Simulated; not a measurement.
Born–Oppenheimer molecular dynamics of C2H4AlB (8 atoms, charge 0, multiplicity 1). It starts from a relaxed structure.

These are results of RKS B3LYP-D4/def2-SVP, not measurements.

- ensemble: NVT, Langevin thermostat
- time step: 2.5 fs
- steps asked: 120
- set temperature: 300 K
- friction: 0.02 /fs
- seed: 19508

First frame:

```xyz
8
Properties=species:S:1:pos:R:3
B -1.009 0.714 -0.402
C 0.396 0.842 0.241
C 1.048 -0.370 0.124
Al -0.642 -1.329 -0.151
H -1.655 1.604 -0.891
H 0.894 1.758 0.603
H 2.137 -0.452 0.251
H -1.076 -2.824 0.171
```

Q: What does the run give?

A: All steps were run.

```yaml
steps_done: 120
time_covered: 300 fs
mean_temperature_over_the_second_half: 7740 K
spread_of_the_potential_energy_over_the_second_half: 319.7 meV per atom
mean_potential_energy_of_the_second_half_above_the_start: 230.5 meV per atom
```

The temperature shot up to 82000 K, far beyond the bath's, so the integration failed: the time step of 2.5 fs is too long for the fastest motions that this run met, and the later frames carry no physical meaning.

Q: What happens to the structure?

A: Parted: C2–H6 1.10 → 20.57 Å. It ends as C2H3AlB + H. Pairs count as bonded within 1.25 times the sum of covalent radii (0.12 Å more for H–H). Another seed would give other details.

Q: How do temperature and energy run in time?

A: 
```tsv
time (fs)	T (K)	potential energy less start (eV)
0.0	262	0.000
25.0	190	0.153
50.0	177	0.196
75.0	194	0.239
100.0	159	0.110
125.0	157	0.157
150.0	174	0.149
175.0	237	0.295
200.0	380	0.158
225.0	492	0.641
250.0	1342	1.016
275.0	794	3.186
300.0	45322	7.534
```

The run took 4 min on 1 thread of Arm Neoverse V1, on a shared host, peak memory 0.13 GiB.
